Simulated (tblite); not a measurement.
Compound: C6H5ClNO (doublet state).
Z-matrix (Å and degrees, GFN2-xTB geometry), rows numbered from 1:
```
C 
O   1  1.3293
C   2  1.3413  1  124.66
C   3  1.4084  2  116.39  1   179.94
C   4  1.3749  3  118.63  2  -179.90
N   5  1.3291  4  123.69  3    -0.14
C   6  1.3167  5  117.26  4     0.04
Cl  7  1.7204  6  115.84  5  -179.86
C   7  1.3840  6  125.28  5     0.14
H   1  1.0705  2  114.47  3   179.82
H   1  1.0719  2  123.10  3     0.29
H   4  1.0771  3  119.42  2     0.00
H   5  1.0805  4  121.30  3   179.79
H   9  1.0762  3  122.94  2     0.10
```

Method: GFN2-xTB as coded in tblite; computed harmonic values from a numerical Hessian at the method's own geometry, unscaled. Errors from tens to a few hundred cm⁻¹ against measured bands are possible. One conformer, not necessarily the lowest. Open shells enter through the occupations alone, without spin polarisation, and single modes of such species can be off by tens of per cent.

Harmonic wavenumbers (cm⁻¹): 88.1, 156.2, 179.1, 201.1, 325.0, 330.4, 364.6, 396.2, 415.4, 441.4, 528.1, 562.9, 666.8, 685.5, 784.5, 838.6, 872.1, 904.6, 990.2, 1078.8, 1091.5, 1123.5, 1154.9, 1232.1, 1292.7, 1321.5, 1360.3, 1377.3, 1433.3, 1504.9, 1563.9, 3078.5, 3119.2, 3123.4, 3140.8, 3196.8.

A = 2556, B = 964.3, C = 700.2 MHz; mass 142.006 u (most abundant isotopes); point group Cs, symmetry number 1; spin multiplicity 2.

Problem. What is the zero-point energy?

Solution. ½Σν̃ = 20462 cm⁻¹ = 244.78 kJ/mol.

Problem. What is S at 400 K and 1 bar for an ideal gas of classical rigid rotors and harmonic oscillators?

Solution. Translation 176.77, rotation 127.56, vibration 119.97, spin (R ln 2) 5.76: S = 430.1 J/(mol K).

Problem. And Cp and H(400 K) − H(0)?

Solution. Cp = 172.13 J/(mol K), of which vibrations give 138.87 (their classical limit is 36 R = 299.3); H(400 K) − H(0) = 40.64 kJ/mol without the zero-point energy, 27.34 from vibrations.

Problem. Which modes carry the vibrational entropy at 400 K?

Solution. 88.1 cm⁻¹: 17.90; 156.2 cm⁻¹: 13.22; 179.1 cm⁻¹: 12.11; 201.1 cm⁻¹: 11.19; 325.0 cm⁻¹: 7.47; 330.4 cm⁻¹: 7.35 J/(mol K); the other 30 give 50.72 together.

Problem. How do the functions run with temperature in this model?

Solution. 
```
T (K)  S (J/(mol K))  Cp (J/(mol K))  H − H(0) (kJ/mol)  G − H(0) (kJ/mol)  ln q(vib)
  100          280.0            62.7               4.42             -23.58       0.61
  200          336.2           103.5              12.76             -54.48       2.24
  300          385.2           140.2              24.98             -90.59       4.17
  500          471.4           198.1              59.20            -176.48       8.26
  800          576.5           247.7             126.90            -334.31      14.19
 1000          634.0           267.4             178.52            -455.51      17.82
```

q(vib) and H(0) count from the zero-point level.

Hindered rotation and anharmonicity are outside this model. Other conformers, if any are populated, would add a mixing term that is left out.

The GFN2-xTB harmonic vibrations run behind this (14 atoms in its input) took 0.49 s of wall time on one thread of Arm Neoverse V1, with a peak memory of 0.18 GiB. The host was shared with other jobs.
